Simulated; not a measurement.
Cu(acnac)(AsMe3) (C8H17AsCuNO). Charge 0, multiplicity 3. Geometry PBE-D4/def2-SVP, that of the neutral singlet; atoms count from 1.

```csv
atom,x (Å),y (Å),z (Å)
Cu1,-0.056,-0.656,-0.070
O2,-0.368,1.289,0.369
C3,-1.481,1.667,0.874
C4,-1.591,3.155,1.168
C5,-2.590,0.838,1.178
C6,-2.703,-0.565,0.983
C7,-4.022,-1.220,1.353
N8,-1.743,-1.339,0.479
H9,-2.565,3.447,1.607
H10,-0.777,3.454,1.861
H11,-1.431,3.728,0.230
H12,-3.468,1.337,1.611
H13,-4.663,-0.559,1.965
H14,-3.849,-2.160,1.917
H15,-4.589,-1.488,0.435
H16,-2.032,-2.322,0.427
As17,2.036,-0.742,-0.918
C18,2.333,-1.254,-2.794
C19,2.858,1.043,-0.903
C20,3.454,-1.789,-0.044
H21,3.396,-1.124,-3.077
H22,1.697,-0.621,-3.443
H23,2.037,-2.311,-2.935
H24,2.191,1.733,-1.454
H25,2.907,1.393,0.146
H26,3.870,1.040,-1.354
H27,3.516,-1.492,1.020
H28,3.198,-2.865,-0.095
H29,4.433,-1.616,-0.534
```

At PBE0-D4/def2-SVP a singlet of charge 0 lies 3.00 eV below the triplet at the same geometry.

Question: Estimate the Mulliken populations from the PBE0/def2-SVP orbitals of the program.

Answer: 
```tsv
atom	charge (e)	spin (α − β)	d electrons
Cu1	0.26	0.02	9.68
O2	-0.40	0.32	–
C3	0.01	0.32	–
C4	-0.03	-0.05	–
C5	0.04	0.58	–
C6	-0.14	0.27	–
C7	-0.03	-0.04	–
N8	-0.29	0.52	–
H9	0.02	0.00	–
H10	0.04	0.03	–
H11	0.04	0.03	–
H12	0.02	-0.03	–
H13	0.03	0.00	–
H14	0.03	0.02	–
H15	0.04	0.03	–
H16	0.12	-0.02	–
As17	0.25	0.00	–
C18	-0.26	0.00	–
C19	-0.25	0.00	–
C20	-0.26	0.00	–
H21	0.07	0.00	–
H22	0.09	0.00	–
H23	0.08	0.00	–
H24	0.10	0.00	–
H25	0.09	0.00	–
H26	0.07	0.00	–
H27	0.09	0.00	–
H28	0.08	0.00	–
H29	0.07	0.00	–
```
Mulliken values and Mayer orders depend strongly on the basis.

Question: Where does the spin sit?

Answer: Summed by element: Cu 0.02, O 0.32, C 1.08, N 0.52, H 0.06, As 0.00, of 2 unpaired in all. Largest on single atoms: C5 0.58, N8 0.52, C3 0.32.

Question: And the Mayer bond orders between bonded heavy atoms (over 0.3)?

Answer: Cu1–O2 0.39 (2.02 Å); Cu1–N8 0.60 (1.90 Å); Cu1–As17 0.82 (2.26 Å); O2–C3 1.51 (1.28 Å); C3–C4 1.07 (1.52 Å); C3–C5 1.16 (1.42 Å); C5–C6 1.27 (1.42 Å); C6–C7 1.08 (1.52 Å); C6–N8 1.32 (1.33 Å); As17–C18 1.01 (1.97 Å); As17–C19 1.02 (1.97 Å); As17–C20 1.01 (1.97 Å).
